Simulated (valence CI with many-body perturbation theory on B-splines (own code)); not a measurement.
**Which ion has this spectrum?**

A relativistic CI+MBPT calculation for an atom or ion with 24 electrons gives these levels (eV):

```
J  Parity       E     g
4    even    0.00  1.19
2    even   14.78  1.20
0    even   49.72      
4    even  387.96  1.17
3    even  389.21  1.27
6    even  396.49  1.08
1    even  398.31  1.17
5    even  398.36  1.11
2    even  413.14  1.00
3    even  414.98  1.06
0    even  428.38
```

The energies are calculated, and their last digits are not significant.

Q: Which is it?
A. Bh83+
B. Hs84+
C. Sg82+
D. Ds86+

A: A. Bh83+, ground level (3d3/2^4 3d5/2^2) J=4.

Cost: the calculation behind this took 2.9 min of wall time on one thread of Intel Xeon at 2.3 GHz. The host was shared with other jobs, which can slow a run.
